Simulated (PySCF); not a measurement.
## A ladder of Hamiltonians for Cn¹⁰⁸⁺ (copernicium, charge +108)

Occupied: 1s1/2, 2s1/2. Hartree-Fock calculated with PySCF 2.14 in an uncontracted even-tempered set (15 s from 44 bohr⁻², ratio 2.7; 14 p from 52 bohr⁻², ratio 2.7), Gaussian nucleus throughout. NR is non-relativistic, sf-X2C the spin-free one-electron X2C Hamiltonian, X2C adds the bare one-electron spin-orbit term, X2C-SNSO screens it by Boettger's factors, DC is four-component Dirac-Coulomb, and the Gaunt and Breit terms are added at first order (total energies over the DC spinors, levels after relaxing the spinors in that mean field). QED terms are absent. Levels marked empty are virtual spinors of this ion.

| level (eV) | NR | sf-X2C | X2C | X2C-SNSO |
| --- | --- | --- | --- | --- |
| 1s1/2 | -167535.7 | -209828.2 | -209828.2 | -209828.2 |
| 2s1/2 | -41001.9 | -54412.9 | -54412.9 | -54412.9 |
| 2p1/2 (empty) | -40362.4 | -44435.0 | -53661.3 | -53395.6 |
| 2p3/2 (empty) | -40362.4 | -44435.0 | -41887.5 | -41927.0 |
| 3s1/2 (empty) | -17841.0 | -22319.5 | -22319.5 | -22319.5 |

**Question.** Where do the four-component calculations put these levels?

**Answer.** 1s1/2: DC -210324.9, DC+Gaunt -209579.5, DC+Breit -209590.1; 2s1/2: DC -54495.4, DC+Gaunt -54390.8, DC+Breit -54401.6; 2p1/2 (empty): DC -53532.3, DC+Gaunt -53349.5, DC+Breit -53366.7; 2p3/2 (empty): DC -41941.1, DC+Gaunt -41866.9, DC+Breit -41885.6; 3s1/2 (empty): DC -22341.8, DC+Gaunt -22314.0, DC+Breit -22318.4 (eV).

| Hamiltonian | E (hartree) | E − E(DC) (hartree) | CPU seconds |
| --- | --- | --- | --- |
| NR | -15501.5432 | 4218.4670 | 0.28 |
| sf-X2C | -19698.4582 | 21.5520 | 0.17 |
| X2C | -19698.4582 | 21.5520 | 0.17 |
| X2C-SNSO | -19698.4582 | 21.5520 | 0.17 |
| DC | -19720.0101 | 0.0000 | 3 |
| DC+Gaunt | -19688.4671 | 31.5431 | 5.1 |
| DC+Breit | -19689.2759 | 30.7343 | 39 |

Weight of the small component: 1s1/2 0.207, 2s1/2 0.0534, 2p1/2 0.0535, 2p3/2 0.0417, 3s1/2 0.0219.

The whole ladder took 49 s of wall time on 1 thread of Neoverse-V1 (shared host), launched as `OMP_NUM_THREADS=1 python relrun3.py TASK.json OUT` (a driver that calls PySCF for each Hamiltonian).
